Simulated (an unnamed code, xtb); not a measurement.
Relative energy of two isomers of C4H4BF2N

Structure a is `FB(F)c1cc[nH]c1`, a singlet and structure b is `C/C(=C/C#N)B(F)F`, a singlet. Both are isolated molecules in the gas phase, relaxed with PBE0-D3(BJ)/def2-SVP; the shapes shown needn't be the lowest conformers.

a (Å):

```xyz
12

C    -0.2353   -0.8282    0.9481
C    -0.4542    0.5869    0.9048
C     0.6886    1.2013    1.3522
C     1.0570   -1.0038    1.4300
B    -1.1963   -1.9488    0.5553
F    -2.4175   -1.7018    0.1022
F    -0.8525   -3.2282    0.6494
N     1.5940    0.2168    1.6660
H    -1.3635    1.0862    0.5761
H     0.9359    2.2534    1.4745
H     2.5259    0.3810    2.0215
H     1.6162   -1.9188    1.6153
```

b (Å):

```xyz
12

C    -0.8923    1.3726   -0.9519
C    -1.7804    0.5228   -0.0972
C    -2.6345    1.0892    0.7842
C    -3.5298    0.3973    1.6529
B    -1.6757   -1.0301   -0.2692
F    -0.8243   -1.5260   -1.1475
F    -2.3989   -1.8807    0.4223
N    -4.2815   -0.0957    2.3859
H    -1.0775    1.1778   -2.0208
H    -1.0353    2.4458   -0.7630
H     0.1677    1.1253   -0.7791
H    -2.6791    2.1819    0.8758
```

Runs give these differences E(b) − E(a): GFN2-xTB +172.1 kJ/mol; HF/STO-3G +58.7 kJ/mol (at GFN2-xTB geometries); r2SCAN-D4/def2-SVP +124.0 kJ/mol (at GFN2-xTB geometries).

Estimate E(b) − E(a) at the level CCSD(T)/def2-SVP + ΔMP2/def2-TZVPP.

Calculated at CCSD(T)/def2-SVP + ΔMP2/def2-TZVPP: E(b) − E(a) = +81.7 kJ/mol, so structure a lies lower.

How the difference moves with the method:

```
                             level              geometry  E(b) − E(a) (kJ/mol)  departure from the last row (kJ/mol)  job, with rough time for the two
                          GFN2-xTB              GFN2-xTB                  +172.1                                 +90.4                      optimisation
                         HF/STO-3G              GFN2-xTB                   +58.7                                 −23.0              single point, 0.28 s
                r2SCAN-D4/def2-SVP              GFN2-xTB                  +124.0                                 +42.3               single point, 2.8 s
              PBE0-D3(BJ)/def2-SVP  PBE0-D3(BJ)/def2-SVP                  +135.2                                 +53.4                optimisation, 29 s
                       HF/def2-SVP  PBE0-D3(BJ)/def2-SVP                   +78.3                                  −3.5           part of the CCSD(T) run
                      MP2/def2-SVP  PBE0-D3(BJ)/def2-SVP                   +90.0                                  +8.3           part of the CCSD(T) run
                  CCSD(T)/def2-SVP  PBE0-D3(BJ)/def2-SVP                   +75.4                                  −6.3                      single point
CCSD(T)/def2-SVP + ΔMP2/def2-TZVPP  PBE0-D3(BJ)/def2-SVP                   +81.7                                                      single point, 51 s
```

As drawn, b has 2 C–C, 1 C=C, 1 C≡N, 1 C–H in place of 3 C∷C, 2 C∷N, 1 N–H (∷ is an aromatic bond). Structure a has a 5-membered ring (with an aromatic ring), b no ring.

The levels shown agree on the order. The largest departure from CCSD(T)/def2-SVP + ΔMP2/def2-TZVPP is that of GFN2-xTB, 90.4 kJ/mol. The last row adds to CCSD(T) the change of the MP2 difference between the two basis sets, here +6.3 kJ/mol.

With thermal terms from frequencies at re-optimised GFN2-xTB minima (ideal gas, soft modes damped towards free rotors, one conformer each, 298.15 K, 1 atm): the zero-point term adds −9.3 kJ/mol; ΔH is +77.0 and ΔG +67.1 kJ/mol.

The correlated steps freeze 8 core orbitals. Programs: unnamed code, xtb 6.7.1; the last row on 4 threads of Arm Neoverse V2 on a shared host.
